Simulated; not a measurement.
Question: Species: Fl I. Configuration: [Rn] 5f14 6d10 7s2 6f2 (a chosen configuration; the ground configuration is not known). Method: scalar-relativistic Kohn-Sham, PBEsol, spin-unpolarised, spherical densities, finite nucleus; Fermi nuclear charge, rms radius 6.1 fm (estimated from 0.836 A^(1/3) + 0.57 fm); computed with a radial shooting solver on a logarithmic mesh with Libxc functionals. Some entries of the table are withheld. Estimate them.

orbital,occ.,eigenvalue (hartree),<r^2> (bohr^2)
1s,2,-7415.077,0.0001318
2s,2,-1523.584,0.001912
2p,6,-1129.626,0.002035
3s,2,-410.4665,0.01250
3p,6,-305.6571,0.01526
3d,10,-244.3758,0.01310
4s,2,-118.5984,0.05578
4p,6,(1),0.07161
4d,10,-61.42897,0.07734
4f,14,-40.13326,0.06957
5s,2,(2),0.2135
5p,6,-20.28870,0.2898
5d,10,-11.74688,0.3701
6s,2,-6.33052,0.8670
5f,14,-3.97530,0.5240
6p,6,-3.20942,1.365
6d,10,-0.98471,2.656
7s,2,-0.90170,4.876
6f,2,(3),124.5

Answer: 
(1) 4p eigenvalue (hartree): -84.71709
(2) 5s eigenvalue (hartree): -31.62878
(3) 6f eigenvalue (hartree): -0.02211

Time and hardware: the run behind this needed 0.27 s on one thread (processor not recorded).
